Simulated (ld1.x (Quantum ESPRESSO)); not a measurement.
caesium: ultrasoft pseudisation with PBE, scalar-relativistic reference atom.

ld1.x (Quantum ESPRESSO) 7.5 input, shortened:

```
&input
   title='Cs', zed=55., rel=1, dft='PBE', iswitch=3,
   config='[Xe] 5d0 6s0.5 6p0.5'
 /
 &inputp
   pseudotype=3, tm=.true., lloc=-1, rcloc=2.70,
   nlcc=.false.,
   which_augfun='PSQ', rmatch_augfun=2.50
 /
6
5S  1  0   2.00   0.00  2.30  2.75  0.0
6S  2  0   0.50   0.00  2.30  2.75  0.0
5P  2  1   6.00   0.00  2.75  2.95  0.0
6P  3  1   0.50   0.00  2.75  2.95  0.0
5D  3  2   0.00   0.00  3.60  4.30  0.0
5D  3  2   0.00   1.95  3.60  4.30  0.0
 &test
   configts(1)='5s2 5p6 5d0 6s0.5 6p0.5'
 /
```

All-electron outer shells of the reference configuration (PBE, scalar-relativistic, ld1.x):

```
shell  level (eV)  outermost node (bohr)  outermost maximum (bohr)
   4p     -161.46                   0.36                      0.67
   4d      -74.90                   0.33                      0.72
   5s      -27.38                   0.82                      1.54
   5p      -14.15                   0.89                      1.79
   6s       -2.41                   2.10                      4.68
   6p       -1.04                   2.60                      6.81
   5d       -0.76                   1.06                      3.21
```

**Question.** Is a potential produced?

**Answer.** No. ld1.x (Quantum ESPRESSO) 7.5 stopped with "chargeps: negative rho": the spherical valence density built from the smooth waves and the augmentation charge turned negative at some radius.

The calculation behind this lasted 0.21 s of wall time on one thread (processor not recorded).
